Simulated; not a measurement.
`F[C]1=C[O][GeH2]1`. The species carries charge 0 and has multiplicity 1. The geometry is a stationary point of PBE0-D4/def2-TZVP.

```xyz
8

F    -1.536   -0.421    1.671
C    -0.633   -0.093    0.754
C     0.125    1.005    0.649
O     0.924    0.919   -0.467
Ge    0.200   -0.744   -0.863
H     0.201    1.894    1.267
H     1.269   -1.842   -0.811
H    -0.550   -0.719   -2.200
```

Task: What is the dipole moment at r2SCAN/def2-TZVPP? (An estimate is asked.)

Result: The calculation gave: 1.37 D, with components (0.02, -1.05, -0.87) D in this frame, pointing from negative to positive charge.

Task: And with PBE, B3LYP, ωB97M-V? (Best estimate.)

Result: The calculation gave: PBE 1.31 D, B3LYP 1.43 D, ωB97M-V 1.47 D.

Task: Give the Mulliken charges with r2SCAN, B3LYP, ωB97M-V in def2-TZVPP. (Best estimate.)

Result: the program gave:
```tsv
atom	r2SCAN	B3LYP	ωB97M-V
F1	-0.19	-0.20	-0.19
C2	-0.05	0.00	-0.04
C3	0.21	0.14	0.17
O4	-0.44	-0.43	-0.44
Ge5	0.39	0.36	0.34
H6	0.09	0.12	0.12
H7	-0.01	0.00	0.03
H8	-0.01	0.00	0.03
```

B3LYP here is the variant with VWN-RPA as its local correlation; programs differ in this.

Wall-clock times of runs on this molecule (8 atoms): PBE0-D4/def2-TZVPP single point, 2.6 s; wB97M-V/def2-TZVPP single point, 10 s; PBE0-D4/def2-TZVP relaxation, 27 s. They ran on 4 threads of Arm Neoverse V1. The hosts were shared, so the times are rough. The program was a development build.
